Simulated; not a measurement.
Reactions of Cl$_{2}$FGeH$_{3}$Si, SMILES `F[Si](Cl)(Cl)[GeH3]`.

Program: an electronic-structure code. Geometries: PBE0-D4/def2-TZVP. ΔE: electronic, gas phase. CCSD(T)/CBS adds triple-zeta CCSD(T) − MP2 to the extrapolated MP2 energy (def2 sets, frozen cores). This one scheme is used for every species, atoms too. DFT in def2-TZVPP. Open shells (•) are unrestricted, without spin–orbit coupling. Spin–orbit coupling would lower the free atoms: a little for Cl. Bonds to Ge are less sure, by a few kJ/mol each and by 10 to 20 or more in all where they break to atoms, as the def2 sets lack core-valence functions. Scalar relativity is left out up to krypton. One conformer a species, not always the lowest.

| reaction | CCSD(T)/CBS(def2) (kJ/mol) |
| --- | --- |
| `F[Si](Cl)(Cl)[GeH3]` + `N=C1O[SiH2]1` → `[GeH3]/[N]=C1\O[SiH2]1` + `F[SiH](Cl)Cl` | 0 |
| `F[Si](Cl)(Cl)[GeH3]` → Cl• + `F[Si](Cl)[GeH3]`• | 477 |
| `F[Si](Cl)(Cl)[GeH3]` + `OB(O)O` → `OB(O)[O][GeH3]` + `F[SiH](Cl)Cl` | ? |
| `F[Si](Cl)(Cl)[GeH3]` + `N=CS` → `N=[C](S)[GeH3]` + `F[SiH](Cl)Cl` | ? |
| `F[Si](Cl)(Cl)[GeH3]` + SiH₄ → `F[Si]([SiH3])(Cl)Cl` + GeH₄ | 15 |
| `F[Si](Cl)(Cl)[GeH3]` + H₂ → `Cl[SiH](Cl)[GeH3]` + H–F | 120 |
| `F[Si](Cl)(Cl)[GeH3]` → `Cl[Si]Cl` + `[F][GeH3]` | 253 |
| `F[Si](Cl)(Cl)[GeH3]` + H₂ → `F[SiH](Cl)[GeH3]` + HCl | ? |
| `F[Si](Cl)(Cl)[GeH3]` + H–F → `F[Si](F)(Cl)Cl` + GeH₄ | -128 |
| `F[Si](Cl)(Cl)[GeH3]` + NH₃ → `N[Si](F)(Cl)Cl` + GeH₄ | -58 |

Question: Fill in the missing values. (Best estimate.)

Answer: the program gave: `F[Si](Cl)(Cl)[GeH3]` + `OB(O)O` → `OB(O)[O][GeH3]` + `F[SiH](Cl)Cl`: -14.8 kJ/mol; `F[Si](Cl)(Cl)[GeH3]` + `N=CS` → `N=[C](S)[GeH3]` + `F[SiH](Cl)Cl`: +27.7 kJ/mol; `F[Si](Cl)(Cl)[GeH3]` + H₂ → `F[SiH](Cl)[GeH3]` + HCl: +85.6 kJ/mol.

Largest T1 diagnostic: 0.017, for `N=C1O[SiH2]1`.

Wall-clock times of runs on species here (2 to 10 atoms): PBE0-D4/def2-TZVPP single point (22 runs), 0.05 to 4.2 s each on 2 to 4 threads; PBE0-D4/def2-TZVP vibrational analysis (19 runs), 0.15 s to 3.2 min each on 2 to 4 threads, plus one NVIDIA H100 GPU for one of the runs. They ran on various AMD EPYC, Arm Neoverse and Intel Xeon processors (where recorded). Some hosts and some GPUs were shared, and the program was a development build.
